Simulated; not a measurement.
Results of a calculation; reference values are marked as such.
All-electron atom: Zr XXIII in [Ar] (the NIST ground configuration). Level of theory: Dirac Kohn-Sham, HCTH/407, spin-unpolarised, spherical densities, finite nucleus; Fermi nuclear charge, rms radius 4.2694 fm (a radial shooting solver on a logarithmic mesh with Libxc functionals).

Unscreened Slater integrals over Kohn-Sham orbitals (cm^-1). Large and small components are both included. Empty in this configuration: 3d3/2.

| integral | value |
|---|---|
| F0(3p3/2,3p3/2) | 488350 |
| F2(3p3/2,3p3/2) | 246660 |
| F0(3p3/2,3p1/2) | 492620 |
| G2(3p3/2,3p1/2) | 247830 |
| F0(3p3/2,3s1/2) | 483550 |
| G1(3p3/2,3s1/2) | 316050 |
| F0(3p3/2,2p3/2) | 648530 |
| F2(3p3/2,2p3/2) | 158750 |
| G0(3p3/2,2p3/2) | 63082 |
| G2(3p3/2,2p3/2) | 68647 |
| F0(3p3/2,3d3/2) | 511250 |
| F2(3p3/2,3d3/2) | 246900 |
| G1(3p3/2,3d3/2) | 267220 |
| G3(3p3/2,3d3/2) | 177440 |
| F0(3p1/2,3p1/2) | 497060 |
| F0(3p1/2,3s1/2) | 487580 |
| G1(3p1/2,3s1/2) | 315760 |
| F0(3p1/2,2p3/2) | 658470 |
| G2(3p1/2,2p3/2) | 68239 |
| F0(3p1/2,3d3/2) | 516490 |
| G1(3p1/2,3d3/2) | 275960 |
| F0(3s1/2,3s1/2) | 479880 |
| F0(3s1/2,2p3/2) | 629960 |
| G1(3s1/2,2p3/2) | 61919 |
| F0(3s1/2,3d3/2) | 506030 |
| G2(3s1/2,3d3/2) | 203560 |
| F0(2p3/2,2p3/2) | 1411800 |
| F2(2p3/2,2p3/2) | 671380 |
| F0(2p3/2,3d3/2) | 701560 |
| F2(2p3/2,3d3/2) | 204690 |
| G1(2p3/2,3d3/2) | 184210 |
| G3(2p3/2,3d3/2) | 106010 |
| F0(3d3/2,3d3/2) | 549690 |
| F2(3d3/2,3d3/2) | 281760 |

The run behind this took 0.12 s on one thread (processor not recorded).
